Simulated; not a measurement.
`C=N[SiH2]N[SiH3]` + `CSC(C)F` → `CC(F)S[SiH3]` + `C=N[SiH2]NC`  (formal exchange of groups at the Si–N bond)

Computed with an electronic-structure code on PBE0-D4/def2-TZVP structures; ΔE is electronic, products minus reactants. CCSD(T)/CBS adds triple-zeta CCSD(T) − MP2 to the extrapolated MP2 energy (def2 sets, frozen cores). DFT in def2-TZVPP. B3LYP here is the variant with VWN-RPA as its local correlation; programs differ in this. Each species was taken in one conformer, which may not be the lowest.

| level | ΔE (kJ/mol) |
| --- | --- |
| PBE-D4 | 29.3 |
| B3LYP-D4 | 37.0 |
| B2PLYP | 39.8 |
| PBE | 29.3 |
| PBE0 | 32.3 |
| SCS-MP2/def2-TZVPP | 42.8 |
| CCSD(T)/def2-TZVPP | 39.8 |
| HF/def2-QZVPP | 44.2 |

(1) What does CCSD(T)/CBS give? (An estimate is asked.)

Largest T1 diagnostic among the species: 0.012.

Results:

(1) The program gave: +40.8 kJ/mol. The listed levels differ from it by -11.5, -3.8, -1.0, -11.5, -8.5, 2.0, -1.0, 3.4 kJ/mol.

From PBE to PBE0 (25 % exact exchange), in def2-TZVPP and without D4, ΔE moves by +3.0 kJ/mol.

CCSD(T)/CBS has its own doubt, a few kJ/mol and more with outer-core shells, so smaller differences from it don't rank the levels.

Wall-clock times of runs on species here (12 to 13 atoms): PBE-D4/def2-TZVPP single point (4 runs), 2.2 to 3.5 s each; PBE0-D4/def2-TZVP vibrational analysis, 3.5 min. They ran on 4 threads of various Arm Neoverse and Intel Xeon processors. The hosts were shared with other jobs. The program was a development build.
